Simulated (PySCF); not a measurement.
# A failing input for HAt

```python
from pyscf import gto, scf, mp

mol = gto.M(
    atom='H 0 0 0; At 0 0 1.571',
    basis='cc-pvtz-f13',
    charge=0,
    spin=0,
    verbose=4,
)
mf = scf.RHF(mol)
mf.kernel()
mp.MP2(mf, frozen=4).kernel()
mf.dip_moment()
print('orbital energies (hartree):', mf.mo_energy[..., max(0, mol.nelec[1]-3):mol.nelec[0]+3].round(4))
```

```bash
$ OMP_NUM_THREADS=1 python input.py
```

The log, shortened:

```
Traceback (most recent call last):
  File "pyscf/gto/basis/__init__.py", line 695, in load
    bse_obj = bse.basis_set_exchange.api.get_basis(
              ^^^^^^^^^^^^^^^^^^^^^^^^^^^^^^^^^^^^^
  File "basis_set_exchange/api.py", line 213, in get_basis
    bs_data = _get_basis_metadata(name, data_dir)
              ^^^^^^^^^^^^^^^^^^^^^^^^^^^^^^^^^^^
  File "basis_set_exchange/api.py", line 84, in _get_basis_metadata
    raise KeyError("Basis set {} does not exist".format(name))
KeyError: 'Basis set cc-pvtz-f13 does not exist'

During handling of the above exception, another exception occurred:

Traceback (most recent call last):
  File "input.py", line 3, in <module>
    mol = gto.M(
          ^^^^^^
  File "pyscf/gto/mole.py", line 119, in M
    mol.build(*args, **kwargs)
  File "pyscf/gto/mole.py", line 2563, in build
    self._basis = self.format_basis(_basis)
                  ^^^^^^^^^^^^^^^^^^^^^^^^^
  File "pyscf/gto/mole.py", line 458, in format_basis
    _basis = basis_converter(symb, atom_basis)
             ^^^^^^^^^^^^^^^^^^^^^^^^^^^^^^^^^
  File "pyscf/gto/mole.py", line 493, in converter
    _basis = load(raw_basis, _std_symbol_without_ghost(symb))
             ^^^^^^^^^^^^^^^^^^^^^^^^^^^^^^^^^^^^^^^^^^^^^^^^
  File "pyscf/gto/mole.py", line 486, in load
    _basis = basis.load(basis_name, symb)
             ^^^^^^^^^^^^^^^^^^^^^^^^^^^^
  File "pyscf/gto/basis/__init__.py", line 698, in load
    raise BasisNotFoundError(filename_or_basisname)
pyscf.lib.exceptions.BasisNotFoundError: cc-pvtz-f13
```

Question: Which setting is at fault, why, and what does a mended input give?

Answer: The basis set (cc-pvtz-f13): PySCF finds no basis of that name for these elements; a set that covers every element, with its core potential where it needs one, cures it. With this edit
```diff
-     basis='cc-pvtz-f13',
+     basis='def2-tzvpp',
+     ecp={'At': 'def2-tzvpp'},
```
the run finishes: E(SCF) = -261.926714 Eh, 9 cycles, E(MP2) − E(SCF) = -0.53488 Eh, μz(SCF) = -0.23 D.

Stability towards an unrestricted solution was not tested. The bond length is a typed value, not an optimised one.
